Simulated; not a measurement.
Molecular dynamics of CH7BrSi

input.yaml

```yaml
crystal:
  periodic: [false, false, false]
  atoms:
    - { symbol: Si, position_ang: [-0.624182, 0.099923, -0.362857] }
    - { symbol: Br, position_ang: [1.162313, -1.372254, -1.647299] }
    - { symbol: H, position_ang: [-1.626969, -0.870576, -0.914271] }
    - { symbol: H, position_ang: [-1.420414, 1.391208, -0.228553] }
    - { symbol: C, position_ang: [0.217663, -0.201869, 1.258433] }
    - { symbol: H, position_ang: [0.770217, 0.471364, -1.548088] }
    - { symbol: H, position_ang: [0.319509, 1.242199, -1.313084] }
    - { symbol: H, position_ang: [-0.441121, 0.121941, 2.093337] }
    - { symbol: H, position_ang: [0.487143, -1.272218, 1.356665] }
    - { symbol: H, position_ang: [1.15604, 0.39038, 1.305717] }
basis:
  gaussian: { orbitals: def2-SVP }
hamiltonian:
  xc: lda
md:
  timestep: 0.5
  n_steps: 200
  ensemble: nve
  temperature: 300.0
  initial_velocities: maxwell_boltzmann
  seed: 2637
```

Run as:

```bash
$ dft run input.yaml --threads 2 --pin off --max-ram 3072MiB --backend cpu --events-out ev --progress --plain --runs-dir out
```

It starts at the highest image of a converged band, a first-order saddle point between two minima.

Output, in part (one step line in 3, the closing report, with atoms numbered from 0):

```
md step     0: t =     0.00 fs  T =   300.0 K  F+E_penalty+E_count = -78921.64907367 eV  E_kin = 0.310224 eV  conserved = -78921.33884968 eV  (26 SCF iters)
md step     3: t =     1.50 fs  T =   262.8 K  F+E_penalty+E_count = -78921.61016431 eV  E_kin = 0.271796 eV  conserved = -78921.33836852 eV  (28 SCF iters)
md step     6: t =     3.00 fs  T =   206.5 K  F+E_penalty+E_count = -78921.55142525 eV  E_kin = 0.213552 eV  conserved = -78921.33787313 eV  (28 SCF iters)
md step     9: t =     4.50 fs  T =   187.6 K  F+E_penalty+E_count = -78921.53223913 eV  E_kin = 0.194014 eV  conserved = -78921.33822541 eV  (29 SCF iters)
md step    12: t =     6.00 fs  T =   173.5 K  F+E_penalty+E_count = -78921.51777747 eV  E_kin = 0.179458 eV  conserved = -78921.33831923 eV  (29 SCF iters)
md step    15: t =     7.50 fs  T =   151.9 K  F+E_penalty+E_count = -78921.49511224 eV  E_kin = 0.157111 eV  conserved = -78921.33800112 eV  (28 SCF iters)
md step    18: t =     9.00 fs  T =   156.1 K  F+E_penalty+E_count = -78921.49945900 eV  E_kin = 0.161444 eV  conserved = -78921.33801464 eV  (27 SCF iters)
md step    21: t =    10.50 fs  T =   184.2 K  F+E_penalty+E_count = -78921.52876084 eV  E_kin = 0.190449 eV  conserved = -78921.33831206 eV  (28 SCF iters)
md step    24: t =    12.00 fs  T =   205.3 K  F+E_penalty+E_count = -78921.55047497 eV  E_kin = 0.212345 eV  conserved = -78921.33812998 eV  (29 SCF iters)
md step    27: t =    13.50 fs  T =   239.7 K  F+E_penalty+E_count = -78921.58576029 eV  E_kin = 0.247868 eV  conserved = -78921.33789232 eV  (29 SCF iters)
md step    30: t =    15.00 fs  T =   308.4 K  F+E_penalty+E_count = -78921.65732003 eV  E_kin = 0.318909 eV  conserved = -78921.33841143 eV  (29 SCF iters)
md step    33: t =    16.50 fs  T =   357.8 K  F+E_penalty+E_count = -78921.70864311 eV  E_kin = 0.370041 eV  conserved = -78921.33860161 eV  (29 SCF iters)
md step    36: t =    18.00 fs  T =   368.8 K  F+E_penalty+E_count = -78921.71954592 eV  E_kin = 0.381338 eV  conserved = -78921.33820824 eV  (27 SCF iters)
md step    39: t =    19.50 fs  T =   388.4 K  F+E_penalty+E_count = -78921.73991010 eV  E_kin = 0.401654 eV  conserved = -78921.33825569 eV  (28 SCF iters)
md step    42: t =    21.00 fs  T =   419.0 K  F+E_penalty+E_count = -78921.77203711 eV  E_kin = 0.433251 eV  conserved = -78921.33878614 eV  (28 SCF iters)
md step    45: t =    22.50 fs  T =   415.2 K  F+E_penalty+E_count = -78921.76785752 eV  E_kin = 0.429348 eV  conserved = -78921.33850943 eV  (27 SCF iters)
md step    48: t =    24.00 fs  T =   420.1 K  F+E_penalty+E_count = -78921.77212233 eV  E_kin = 0.434429 eV  conserved = -78921.33769324 eV  (27 SCF iters)
md step    51: t =    25.50 fs  T =   519.0 K  F+E_penalty+E_count = -78921.87507698 eV  E_kin = 0.536736 eV  conserved = -78921.33834066 eV  (27 SCF iters)
md step    54: t =    27.00 fs  T =   639.6 K  F+E_penalty+E_count = -78922.00059913 eV  E_kin = 0.661402 eV  conserved = -78921.33919667 eV  (28 SCF iters)
md step    57: t =    28.50 fs  T =   678.5 K  F+E_penalty+E_count = -78922.04042955 eV  E_kin = 0.701668 eV  conserved = -78921.33876195 eV  (29 SCF iters)
md step    60: t =    30.00 fs  T =   672.2 K  F+E_penalty+E_count = -78922.03336973 eV  E_kin = 0.695158 eV  conserved = -78921.33821177 eV  (29 SCF iters)
md step    63: t =    31.50 fs  T =   682.7 K  F+E_penalty+E_count = -78922.04430131 eV  E_kin = 0.705998 eV  conserved = -78921.33830313 eV  (29 SCF iters)
md step    66: t =    33.00 fs  T =   705.3 K  F+E_penalty+E_count = -78922.06766392 eV  E_kin = 0.729336 eV  conserved = -78921.33832821 eV  (29 SCF iters)
md step    69: t =    34.50 fs  T =   742.2 K  F+E_penalty+E_count = -78922.10538268 eV  E_kin = 0.767455 eV  conserved = -78921.33792755 eV  (28 SCF iters)
md step    72: t =    36.00 fs  T =   832.0 K  F+E_penalty+E_count = -78922.19877366 eV  E_kin = 0.860396 eV  conserved = -78921.33837803 eV  (27 SCF iters)
md step    75: t =    37.50 fs  T =   921.4 K  F+E_penalty+E_count = -78922.29219284 eV  E_kin = 0.952810 eV  conserved = -78921.33938245 eV  (27 SCF iters)
md step    78: t =    39.00 fs  T =   910.4 K  F+E_penalty+E_count = -78922.28035956 eV  E_kin = 0.941422 eV  conserved = -78921.33893781 eV  (27 SCF iters)
md step    81: t =    40.50 fs  T =   860.1 K  F+E_penalty+E_count = -78922.22723030 eV  E_kin = 0.889429 eV  conserved = -78921.33780171 eV  (27 SCF iters)
md step    84: t =    42.00 fs  T =   903.9 K  F+E_penalty+E_count = -78922.27274983 eV  E_kin = 0.934670 eV  conserved = -78921.33807976 eV  (27 SCF iters)
md step    87: t =    43.50 fs  T =  1008.7 K  F+E_penalty+E_count = -78922.38226769 eV  E_kin = 1.043029 eV  conserved = -78921.33923886 eV  (27 SCF iters)
md step    90: t =    45.00 fs  T =  1042.5 K  F+E_penalty+E_count = -78922.41706540 eV  E_kin = 1.078055 eV  conserved = -78921.33901045 eV  (27 SCF iters)
md step    93: t =    46.50 fs  T =  1016.8 K  F+E_penalty+E_count = -78922.38969261 eV  E_kin = 1.051417 eV  conserved = -78921.33827542 eV  (27 SCF iters)
md step    96: t =    48.00 fs  T =  1007.1 K  F+E_penalty+E_count = -78922.37990215 eV  E_kin = 1.041460 eV  conserved = -78921.33844225 eV  (26 SCF iters)
md step    99: t =    49.50 fs  T =  1003.8 K  F+E_penalty+E_count = -78922.37656318 eV  E_kin = 1.038057 eV  conserved = -78921.33850622 eV  (27 SCF iters)
md step   102: t =    51.00 fs  T =  1004.3 K  F+E_penalty+E_count = -78922.37659898 eV  E_kin = 1.038532 eV  conserved = -78921.33806651 eV  (27 SCF iters)
md step   105: t =    52.50 fs  T =  1059.4 K  F+E_penalty+E_count = -78922.43368089 eV  E_kin = 1.095529 eV  conserved = -78921.33815226 eV  (26 SCF iters)
md step   108: t =    54.00 fs  T =  1150.1 K  F+E_penalty+E_count = -78922.52872371 eV  E_kin = 1.189267 eV  conserved = -78921.33945650 eV  (27 SCF iters)
md step   111: t =    55.50 fs  T =  1135.1 K  F+E_penalty+E_count = -78922.51346127 eV  E_kin = 1.173834 eV  conserved = -78921.33962719 eV  (27 SCF iters)
md step   114: t =    57.00 fs  T =  1016.2 K  F+E_penalty+E_count = -78922.38857754 eV  E_kin = 1.050875 eV  conserved = -78921.33770284 eV  (27 SCF iters)
md step   117: t =    58.50 fs  T =  1001.9 K  F+E_penalty+E_count = -78922.37387568 eV  E_kin = 1.036059 eV  conserved = -78921.33781691 eV  (27 SCF iters)
md step   120: t =    60.00 fs  T =  1088.1 K  F+E_penalty+E_count = -78922.46434682 eV  E_kin = 1.125146 eV  conserved = -78921.33920073 eV  (27 SCF iters)
md step   123: t =    61.50 fs  T =  1113.7 K  F+E_penalty+E_count = -78922.49074926 eV  E_kin = 1.151625 eV  conserved = -78921.33912435 eV  (27 SCF iters)
md step   126: t =    63.00 fs  T =  1058.4 K  F+E_penalty+E_count = -78922.43329211 eV  E_kin = 1.094520 eV  conserved = -78921.33877257 eV  (27 SCF iters)
md step   129: t =    64.50 fs  T =   966.9 K  F+E_penalty+E_count = -78922.33819548 eV  E_kin = 0.999896 eV  conserved = -78921.33829907 eV  (27 SCF iters)
md step   132: t =    66.00 fs  T =   908.5 K  F+E_penalty+E_count = -78922.27712763 eV  E_kin = 0.939451 eV  conserved = -78921.33767692 eV  (27 SCF iters)
md step   135: t =    67.50 fs  T =   955.6 K  F+E_penalty+E_count = -78922.32619707 eV  E_kin = 0.988210 eV  conserved = -78921.33798752 eV  (27 SCF iters)
md step   138: t =    69.00 fs  T =  1066.2 K  F+E_penalty+E_count = -78922.44172953 eV  E_kin = 1.102555 eV  conserved = -78921.33917474 eV  (27 SCF iters)
md step   141: t =    70.50 fs  T =  1094.9 K  F+E_penalty+E_count = -78922.47202705 eV  E_kin = 1.132247 eV  conserved = -78921.33977966 eV  (27 SCF iters)
md step   144: t =    72.00 fs  T =   984.9 K  F+E_penalty+E_count = -78922.35688306 eV  E_kin = 1.018437 eV  conserved = -78921.33844590 eV  (27 SCF iters)
md step   147: t =    73.50 fs  T =   905.0 K  F+E_penalty+E_count = -78922.27302153 eV  E_kin = 0.935832 eV  conserved = -78921.33718993 eV  (27 SCF iters)
md step   150: t =    75.00 fs  T =   994.6 K  F+E_penalty+E_count = -78922.36712436 eV  E_kin = 1.028500 eV  conserved = -78921.33862459 eV  (27 SCF iters)
md step   153: t =    76.50 fs  T =  1095.6 K  F+E_penalty+E_count = -78922.47280566 eV  E_kin = 1.132979 eV  conserved = -78921.33982652 eV  (27 SCF iters)
md step   156: t =    78.00 fs  T =  1062.0 K  F+E_penalty+E_count = -78922.43693327 eV  E_kin = 1.098166 eV  conserved = -78921.33876683 eV  (25 SCF iters)
md step   159: t =    79.50 fs  T =   995.5 K  F+E_penalty+E_count = -78922.36742002 eV  E_kin = 1.029392 eV  conserved = -78921.33802789 eV  (27 SCF iters)
md step   162: t =    81.00 fs  T =   982.0 K  F+E_penalty+E_count = -78922.35390975 eV  E_kin = 1.015429 eV  conserved = -78921.33848044 eV  (27 SCF iters)
md step   165: t =    82.50 fs  T =   985.1 K  F+E_penalty+E_count = -78922.35692342 eV  E_kin = 1.018691 eV  conserved = -78921.33823263 eV  (27 SCF iters)
md step   168: t =    84.00 fs  T =  1022.2 K  F+E_penalty+E_count = -78922.39515839 eV  E_kin = 1.056995 eV  conserved = -78921.33816291 eV  (27 SCF iters)
md step   171: t =    85.50 fs  T =  1093.1 K  F+E_penalty+E_count = -78922.46939882 eV  E_kin = 1.130387 eV  conserved = -78921.33901206 eV  (27 SCF iters)
md step   174: t =    87.00 fs  T =  1102.5 K  F+E_penalty+E_count = -78922.47957125 eV  E_kin = 1.140066 eV  conserved = -78921.33950558 eV  (26 SCF iters)
md step   177: t =    88.50 fs  T =  1008.1 K  F+E_penalty+E_count = -78922.38088377 eV  E_kin = 1.042478 eV  conserved = -78921.33840600 eV  (27 SCF iters)
md step   180: t =    90.00 fs  T =   942.2 K  F+E_penalty+E_count = -78922.31192257 eV  E_kin = 0.974272 eV  conserved = -78921.33765056 eV  (26 SCF iters)
md step   183: t =    91.50 fs  T =   990.5 K  F+E_penalty+E_count = -78922.36298571 eV  E_kin = 1.024277 eV  conserved = -78921.33870888 eV  (27 SCF iters)
md step   186: t =    93.00 fs  T =  1038.7 K  F+E_penalty+E_count = -78922.41343885 eV  E_kin = 1.074128 eV  conserved = -78921.33931040 eV  (27 SCF iters)
md step   189: t =    94.50 fs  T =  1000.1 K  F+E_penalty+E_count = -78922.37305082 eV  E_kin = 1.034147 eV  conserved = -78921.33890398 eV  (27 SCF iters)
md step   192: t =    96.00 fs  T =   911.1 K  F+E_penalty+E_count = -78922.28037856 eV  E_kin = 0.942129 eV  conserved = -78921.33824983 eV  (27 SCF iters)
md step   195: t =    97.50 fs  T =   853.6 K  F+E_penalty+E_count = -78922.22050187 eV  E_kin = 0.882731 eV  conserved = -78921.33777109 eV  (26 SCF iters)
md step   198: t =    99.00 fs  T =   887.1 K  F+E_penalty+E_count = -78922.25528683 eV  E_kin = 0.917368 eV  conserved = -78921.33791920 eV  (27 SCF iters)
md step   200: t =   100.00 fs  T =   953.4 K  F+E_penalty+E_count = -78922.32442040 eV  E_kin = 0.985942 eV  conserved = -78921.33847801 eV  (25 SCF iters)
Total energy: -78922.32445728 eV, -2900.3419283320 hartree
Atom 0 at    -1.381290     0.927047     0.317052 Å, force    -0.075405     0.830033    -0.829881 eV/Å
Atom 1 at     1.491990    -1.703157    -1.883615 Å, force    -0.008312     0.822052    -0.562429 eV/Å
Atom 2 at    -2.135574     0.130773    -0.742478 Å, force     0.421825     0.039715     0.043771 eV/Å
Atom 3 at    -2.417657     1.111123     1.347462 Å, force    -0.448682     0.154156     0.511604 eV/Å
Atom 4 at     0.018335    -0.007501     1.169248 Å, force    -0.308866    -0.917345    -0.896431 eV/Å
Atom 5 at     1.514906    -0.525079    -2.779207 Å, force    -0.027304    -0.785685     0.603950 eV/Å
Atom 6 at    -1.192954     2.393796    -0.301692 Å, force     0.217218    -1.217127     0.515524 eV/Å
Atom 7 at    -0.179795    -1.114618     0.969695 Å, force     0.153789     0.844649     0.236807 eV/Å
Atom 8 at     1.063832     0.175423     0.867893 Å, force     0.089535     0.158849    -0.239003 eV/Å
Atom 9 at    -0.072039     0.172091     2.241760 Å, force    -0.013797     0.070703     0.616089 eV/Å
Dipole moment:     0.227083     0.022231    -0.085060 e Å
```

All steps were run. The conserved energy stayed within 0.17 meV per atom of its start (net change 0.037 meV per atom), so the integration is sound. The kinetic energy rose, since the run started high on the potential surface and went downhill. It ends in pieces (BrH + CH6Si), so much of that is their flight and rotation, not heat. A run of 0.1 ps of so small a system gives no equilibrium averages. The orbitals stay closed-shell, which can raise the energy where a bond breaks towards radicals; this wasn't checked here.

Between its relaxed ends the band would form Si1–H7, Br2–H6 and break Si1–Br2, H6–H7. These pairs go: Si1–H7 1.76 → 1.60 Å, Br2–H6 1.89 → 1.48 Å, Si1–Br2 2.65 → 4.47 Å, H6–H7 0.92 → 4.69 Å. In the last frame they stand as after the step (other bonds may differ from the relaxed reactants and products). It ends as BrH + CH6Si. Pairs count as bonded within 1.25 times the sum of covalent radii (0.12 Å more for H–H).

Last frame:

```xyz
10
Properties=species:S:1:pos:R:3
Si -1.381 0.927 0.317
Br 1.492 -1.703 -1.884
H -2.136 0.131 -0.743
H -2.418 1.111 1.347
C 0.018 -0.007 1.169
H 1.515 -0.525 -2.779
H -1.193 2.394 -0.302
H -0.180 -1.115 0.970
H 1.064 0.175 0.868
H -0.072 0.172 2.242
```

Time of the run: 97 s on 2 threads of Intel(R) Xeon(R) 6975P-C (Granite Rapids), with other jobs on the host, peak memory 0.15 GiB.
